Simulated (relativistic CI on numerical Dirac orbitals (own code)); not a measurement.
# Calculated levels, Rf³¹⁺

Calculated at this level of theory: Dirac-Coulomb-Breit CI, orbitals from a KLI potential per configuration, model QED (radiative potential, 1s self-energy scaled to tabulated hydrogen-like ionisation energies), unscaled Slater integrals (own radial code, finite nucleus).

Configuration list (outside the closed core [Kr] 4d10 4f14): 5s²5p⁶5d⁵, 5s²5p⁶5d⁴5f, 5s²5p⁵5d⁶, 5s²5p⁶5d⁴6p, 5s²5p⁶5d³5f6s, 5s²5p⁶5d³6s6p, 5s²5p⁶5d³6s², 5s²5p⁶5d²5f6s², 5s²5p⁶5d²6s²6p, 5p⁶5d⁷, 5p⁵5d⁸. Double excitations out of closed p, d and f shells are left out; levels of such configurations are missing from the list, as are those of other unlisted configurations, and high levels can miss mixing partners.

The lowest level is 5s²5p⁶5d⁵ ²D5/2, with 26 % of that term; Hund's rules for 5s²5p⁶5d⁵ give ⁶S with J = 5/2, of which the calculation keeps J, while another term leads.

```csv
No.,Configuration,Term,J,E (eV),%,Landé g
1,5s²5p⁶5d⁵,²D,5/2,0.0000,26,1.276
2,5s²5p⁶5d⁵,⁶S,5/2,19.9313,34,1.340
3,5s²5p⁶5d⁵,⁴G,7/2,23.6212,31,1.172
4,5s²5p⁶5d⁵,⁴D,3/2,24.0371,39,1.150
5,5s²5p⁶5d⁵,²H,11/2,24.4077,45,1.104
6,5s²5p⁶5d⁵,²G,9/2,25.8231,33,1.138
7,5s²5p⁶5d⁵,²D,5/2,26.8788,35,1.132
8,5s²5p⁶5d⁵,⁴P,1/2,27.9119,39,1.772
9,5s²5p⁶5d⁵,²F,7/2,28.1972,40,1.071
10,5s²5p⁶5d⁵,²D,3/2,33.2300,63,0.804
11,5s²5p⁶5d⁵,⁶S,5/2,43.2071,36,1.324
12,5s²5p⁶5d⁵,⁴D,7/2,46.0166,52,1.215
13,5s²5p⁶5d⁵,⁴G,11/2,46.4889,50,1.097
14,5s²5p⁶5d⁵,⁴G,9/2,46.9729,63,1.148
15,5s²5p⁶5d⁵,⁴D,1/2,47.9958,78,0.453
16,5s²5p⁶5d⁵,²I,13/2,48.3846,100,1.074
17,5s²5p⁶5d⁵,⁴P,3/2,48.5588,53,1.170
18,5s²5p⁶5d⁵,²F,5/2,48.9742,42,1.025
19,5s²5p⁶5d⁵,²H,9/2,50.7746,52,1.108
20,5s²5p⁶5d⁵,²G,7/2,51.5517,61,0.991
21,5s²5p⁶5d⁵,⁴F,5/2,51.7543,65,1.055
22,5s²5p⁶5d⁵,²D,3/2,52.1532,84,0.864
23,5s²5p⁶5d⁵,⁴P,1/2,53.8093,46,1.756
24,5s²5p⁶5d⁵,²G,7/2,54.0526,48,1.036
25,5s²5p⁶5d⁵,²G,9/2,56.6363,80,1.108
26,5s²5p⁶5d⁵,²P,3/2,60.8531,74,1.186
27,5s²5p⁶5d⁵,²D,5/2,62.0817,80,1.185
28,5s²5p⁶5d⁵,⁴P,5/2,69.7396,34,1.246
29,5s²5p⁶5d⁵,²F,7/2,72.6305,29,1.189
30,5s²5p⁶5d⁵,⁴D,3/2,73.3372,31,1.005
```

Energies count from the lowest computed level.

The mean weight of the leading LS term, summed over parents, in these 30 levels is 52 %, and that of the leading jj configuration (from the same eigenvectors) 98 %, so jj coupling describes them better and the LS labels are nominal.

At this charge energies of transitions that change n are usually good to better than 1 %, and those within a shell (Δn = 0) to a few per cent. Terms inside the open d or f shell come out 10 to 20 % too wide with unscaled integrals.

LS names give the leading component of a level, which can be under half, so a name can repeat, a term be missing and a line seem to break the LS rules.

Cost: the calculation behind this took 1.5 s of wall time on one thread of Intel Xeon Platinum 8375C (Ice Lake). The host was shared with other jobs.
